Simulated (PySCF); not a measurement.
# Fine-structure interval of Mt⁶⁴⁺ by level of theory

Mt⁶⁴⁺ [Kr] 4d9 [4d3/2^4 4d5/2^5, M_J = 5/2] → Mt⁶⁴⁺ [Kr] 4d9 [4d3/2^3 4d5/2^6, M_J = 3/2], as a difference of total energies. All numbers are calculated (PySCF 2.14, the two-component X2C-1e Hamiltonian, in an even-tempered Gaussian basis (15 s from 12 bohr⁻², ratio 2.8; 14 p from 16 bohr⁻², ratio 2.8; 9 d from 16 bohr⁻², ratio 2.8; 3 f from 65 bohr⁻², ratio 3)). Correlated levels: [Ar] 3d10 frozen; the 86 highest virtual spinors dropped. "Screened" scales the spin-orbit matrix elements by Boettger's factors to mimic the two-electron term; Breit and QED terms are absent.

| method | fine-structure interval (cm⁻¹) |
| --- | --- |
| GHF (screened spin-orbit) | 1102900 |
| GMP2 (screened spin-orbit) | 1103700 |
| GHF (bare spin-orbit) | 1217000 |
